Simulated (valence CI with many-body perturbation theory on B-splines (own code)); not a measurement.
## Hyperfine factors and g values of Mt36+

Calculated by relativistic CI+MBPT: five valence electrons over a frozen Dirac-Fock core [Xe] 4f14, radial functions for each j: 7 s, 7 p, 8 d, 6 f, 4 g, 1 h, with the one-electron correlation potential Σ1, the two-electron term Σ2, the three-electron term Σ3, Breit, model QED; selected CI, second order for the rest, scaled by the run's own slope (own B-spline code, finite nucleus).

The last digits are not significant, and no measured levels were compared; by estimate large intervals hold to a few tenths of a per cent, small ones and those within an open d or f shell to about a per cent. Excitations out of the core, of the other parity, are not computed and may begin above about 123 eV (a cautious bound); beyond it only levels of the ground parity were kept, without lifetimes.

A/g_I is the dipole constant over the nuclear g factor μ/I (μ in nuclear magnetons, uniformly magnetised nucleus), B/Q the quadrupole constant per barn. Both hold the static response of the core; the bare values leave it out. Large factors of s and p1/2 electrons are usually good to 5 to 10 %; those of open d and f shells near neutrality can be off by tens of per cent, and small factors of p3/2, d and f electrons come from cancelling terms and can be off by a factor of two or in sign, in half-filled shells by more. B is blank for J = 1/2, where it vanishes, and for nearly pure S terms. Energies count from the lowest level.

Levels are named by their leading jj configuration (3d3/2^4 stands for four electrons in 3d with j = 3/2), which in mixed levels can hold well under half, so a name can repeat and another be missing. Letters in brackets count levels of one name in rising energy.

```tsv
Level	E (eV)	g	A/g_I (MHz)	A/g_I bare	B/Q (MHz/b)	B/Q bare
(5d3/2^4 5d5/2) J=5/2	0.00	1.248	7530	11100	25200	22300
(5d3/2^3 5d5/2^2) J=5/2 [a]	28.90	1.333	1880	5740	7510	6390
(5d3/2^3 5d5/2^2) J=7/2 [a]	32.43	1.176	9960	12400	31700	29000
(5d3/2^3 5d5/2^2) J=3/2 [a]	32.91	1.131	14400	17100	23400	21400
(5d3/2^3 5d5/2^2) J=11/2	33.33	1.099	15000	17100	-6000	-6480
(5d3/2^3 5d5/2^2) J=9/2	34.68	1.135	12700	15100	29200	26600
(5d3/2^3 5d5/2^2) J=5/2 [b]	35.74	1.125	13500	15800	-2530	-2130
(5d3/2^3 5d5/2^2) J=1/2	36.95	1.728	-17500	-10000		
(5d3/2^3 5d5/2^2) J=7/2 [b]	36.98	1.062	17200	19200	-35400	-32400
(5d3/2^3 5d5/2^2) J=3/2 [b]	42.45	0.808	30800	30600	-33000	-30300
(5d3/2^2 5d5/2^3) J=5/2 [a]	60.96	1.344	-255	3210	1050	969
(5d3/2^2 5d5/2^3) J=7/2 [a]	63.77	1.215	7900	10700	-466	-427
(5d3/2^2 5d5/2^3) J=11/2	64.36	1.099	14600	16600	201	208
(5d3/2^2 5d5/2^3) J=9/2 [a]	64.73	1.148	11800	14100	-1910	-1760
(5d3/2^2 5d5/2^3) J=1/2 [a]	65.74	0.427	54300	51900		
(5d3/2^2 5d5/2^3) J=13/2	66.31	1.073	16100	18000	-39.9	-8.06
(5d3/2^2 5d5/2^3) J=3/2 [a]	66.52	1.164	11200	13700	-67.7	-148
(5d3/2^2 5d5/2^3) J=5/2 [b]	66.72	1.020	19100	20500	-2160	-1880
(5d3/2^2 5d5/2^3) J=9/2 [b]	68.73	1.109	14000	16100	569	536
(5d3/2^2 5d5/2^3) J=7/2 [b]	69.26	0.989	21100	22300	-781	-667
(5d3/2^2 5d5/2^3) J=5/2 [c]	69.59	1.057	17000	18700	1590	1360
(5d3/2^2 5d5/2^3) J=3/2 [b]	69.65	0.870	27700	28100	1960	1880
(5d3/2^2 5d5/2^3) J=1/2 [b]	71.50	1.745	-21900	-15200		
(5d3/2^2 5d5/2^3) J=7/2 [c]	71.90	1.034	18500	20100	373	305
(5d3/2^2 5d5/2^3) J=9/2 [c]	74.42	1.106	14200	16300	5140	4850
(5d3/2^2 5d5/2^3) J=3/2 [c]	78.33	1.185	9760	12400	-4300	-3990
(5d3/2^2 5d5/2^3) J=5/2 [d]	79.88	1.182	9850	12500	3940	3740
(5d3/2 5d5/2^4) J=5/2 [a]	96.61	1.263	3910	6670	-8990	-7810
(5d3/2 5d5/2^4) J=7/2 [a]	99.55	1.187	9590	12200	-33700	-30900
(5d3/2 5d5/2^4) J=3/2 [a]	100.20	1.029	17100	18100	-24100	-22000
(5d3/2 5d5/2^4) J=11/2	100.49	1.079	15500	17300	5730	6260
(5d3/2 5d5/2^4) J=9/2	102.13	1.121	13100	15200	-32800	-29900
(5d3/2 5d5/2^4) J=5/2 [b]	103.40	1.114	13600	15600	4830	4330
(5d3/2 5d5/2^4) J=7/2 [b]	104.33	1.028	18300	19700	38300	35100
(5d3/2 5d5/2^4) J=1/2	105.83	1.422	-9870	-7530		
(5d3/2 5d5/2^4) J=3/2 [b]	111.00	0.853	29700	30300	36200	33300
(5d5/2^5) J=5/2	134.75	1.167	9670	11800	-30700	-27600
```

Timing: the run behind this took 11 min (wall time) on one thread of Intel Xeon at 2.3 GHz. The host was shared, so the time is rough.
